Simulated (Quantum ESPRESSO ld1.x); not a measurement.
Cf II, 97 electrons, occupied as [Rn] 5f10 7s1. Calculated with ld1.x of Quantum ESPRESSO 7.5: Dirac Kohn-Sham, LDA (Slater exchange, VWN5 correlation), spin-unpolarised, spherical densities, point nucleus; open shells fill j = l - 1/2 first.

X-ray form factor f0, the Fourier transform of the density (f0(0) = 97):

sin(theta)/lambda (1/angstrom),f0 (electrons)
0.05,95.774
0.1,92.556
0.15,88.229
0.2,83.464
0.25,78.652
0.3,74.029
0.4,65.813
0.5,59.069
0.6,53.516
0.8,44.851
1,38.357
1.25,32.110
1.5,27.087
2,19.682

The run behind this took 1 s of wall time on one thread (processor not recorded).
